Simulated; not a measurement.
Reactions of C2H10Al2Si, SMILES `C[CH]([SiH3])[AlH][AlH2]`.

Computed with an electronic-structure code on PBE0-D4/def2-TZVP structures; ΔE is electronic, products minus reactants. CCSD(T)/CBS is the MP2 limit (def2-TZVPP, def2-QZVPP) plus CCSD(T) − MP2 in def2-TZVPP, frozen cores. This one scheme is used for every species. Functionals use def2-TZVPP. def2 core potentials past Kr. For As, Sn outer-core shells are correlated without core-valence functions, which leaves a few kJ/mol of doubt a bond. Scalar relativity is left out up to krypton. One conformer a species, not always the lowest. Close contacts that the SMILES don't draw, and that count in the energies: Al···F 2.14 Å in `FC[BH][AlH2]`.

| reaction | ωB97M-V (kJ/mol) | CCSD(T)/CBS(def2) (kJ/mol) |
| --- | --- | --- |
| `C[CH]([SiH3])[AlH][AlH2]` + `C[SiH3]` → `C[SiH2][AlH][AlH2]` + `CC[SiH3]` | 5 | 0 |
| `C[CH]([SiH3])[AlH][AlH2]` + `CO[AsH2]` → `CO[AsH][SiH3]` + `C[CH2][AlH][AlH2]` | -6 | -8 |
| `C[CH]([SiH3])[AlH][AlH2]` + `[NH2][SnH3]` → `[NH2][AlH][AlH2]` + `C[CH]([SiH3])[SnH3]` | -90 | -96 |
| `C[CH]([SiH3])[AlH][AlH2]` + `CN[SiH2]Cl` → `CN([SiH3])[SiH2]Cl` + `C[CH2][AlH][AlH2]` | -43 | -44 |
| `C[CH]([SiH3])[AlH][AlH2]` + `[CH3][SnH]([NH2])[OH]` → `[CH3][SnH]([OH])[AlH2]` + `C[CH]([SiH3])[AlH][NH2]` | -138 | -129 |
| `C[CH]([SiH3])[AlH][AlH2]` + `NBCF` → `FC[BH][AlH2]` + `C[CH]([SiH3])[AlH][NH2]` | 52 | 60 |
| `C[CH]([SiH3])[AlH][AlH2]` + `N[SiH2]F` → `F[SiH2][AlH2]` + `C[CH]([SiH3])[AlH][NH2]` | -19 | -15 |

Largest T1 diagnostic: 0.013, for `[CH3][SnH]([OH])[AlH2]`.

Wall times of runs on species here (7 to 15 atoms): PBE0-D4/def2-TZVPP single point (19 runs), 0.7 to 8 s each on 2 to 4 threads, plus one NVIDIA H100 GPU for one of the runs; PBE0-D4/def2-TZVP vibrational analysis (14 runs), 18 s to 13 min each on 2 to 4 threads. They ran on various AMD EPYC, Arm Neoverse and Intel Xeon processors (where recorded). Some hosts and some GPUs were shared, and the program was a development build.
